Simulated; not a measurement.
`Cl[SiH2]C#C[SiH2]Cl` + `CB(N)F` → `NB(F)[SiH2]Cl` + `CC#C[SiH2]Cl`  (redistribution)

Calculated with an electronic-structure code (gas phase, PBE0-D4/def2-TZVP geometries, no zero-point term in ΔE). CCSD(T)/CBS is the MP2 limit (def2-TZVPP, def2-QZVPP) plus CCSD(T) − MP2 in def2-TZVPP, frozen cores. Functionals use def2-TZVPP. B3LYP here is the variant with VWN-RPA as its local correlation; programs differ in this. Each species was taken in one conformer, which may not be the lowest.

Question: Is it downhill or uphill in electronic energy at CCSD(T)/CBS, and by how much? (Best estimate.)

Answer: the program gave: Uphill: ΔE = +0.76 eV.

Question: What do these levels give: PBE-D4, B3LYP-D4, ωB97X-V, ωB97M-V, r2SCAN, PBE0, HF/def2-TZVPP, CCSD/def2-TZVPP, HF/def2-QZVPP, SCS-MP2/def2-QZVPP, HF/CBS(def2), MP2/CBS(def2)? (Best estimate.)

Answer: Computed: PBE-D4 0.56, B3LYP-D4 0.67, ωB97X-V 0.66, ωB97M-V 0.73, r2SCAN 0.69, PBE0 0.61, HF/def2-TZVPP 0.80, CCSD/def2-TZVPP 0.77, HF/def2-QZVPP 0.81, SCS-MP2/def2-QZVPP 0.82, HF/CBS(def2) 0.81, MP2/CBS(def2) 0.82 eV.

Largest T1 diagnostic among the species: 0.012.

From PBE to PBE0 (25 % exact exchange), in def2-TZVPP and without D4, ΔE moves by +0.05 eV.

Wall-clock times of runs on species here (9 to 10 atoms): PBE-D4/def2-TZVPP single point (4 runs), 2.2 to 3.8 s each; PBE0-D4/def2-TZVP vibrational analysis (2 runs), 92 s to 4 min each. They ran on 2 to 4 threads of AMD EPYC 7R13 or Arm Neoverse V1 (where recorded). Some hosts were shared, and the program was a development build.
